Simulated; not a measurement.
Values are calculated unless marked as measured or tabulated.
Orbital eigenvalues (eV) of neutral radium, [Rn] 7s2, at several levels of relativity; Dirac values are averaged over j with weights 2j + 1. Spin-unpolarised spherical Kohn-Sham, PBE, point nucleus unless stated (finite: rms radius 5.7211 fm), a radial shooting solver on a logarithmic mesh with Libxc functionals. A level marked "c x" has the speed of light scaled by that factor.

shell  non-rel.  scalar-rel.  scalar-rel., finite nucleus  Dirac, c x 1.5  change of magnitude, last against first (%)
3p      -3623.0      -3902.9                      -3903.1         -3750.9                                        +3.53
3d      -3137.7      -3117.7                      -3117.9         -3127.2                                        -0.34
4s      -940.84      -1165.9                      -1164.7         -1023.8                                        +8.82
4p      -823.16      -888.21                      -888.28         -853.07                                        +3.63
4d      -604.54      -592.31                      -592.37         -599.03                                        -0.91
4f      -303.98      -272.50                      -272.55         -290.03                                        -4.59
5s      -194.49      -242.45                      -242.17         -211.91                                        +8.96
5p      -151.06      -159.62                      -159.65         -155.28                                        +2.79
5d      -76.714      -69.202                      -69.224         -73.475                                        -4.22
6s      -28.480      -34.966                      -34.921         -30.744                                        +7.95
6p      -17.191      -16.579                      -16.590         -17.063                                        -0.74
7s      -2.9922      -3.2817                      -3.2795         -3.0945                                        +3.42

Timing: 4 timed runs behind this took 0.13 to 0.22 s of wall time each, on one thread (processor not recorded).
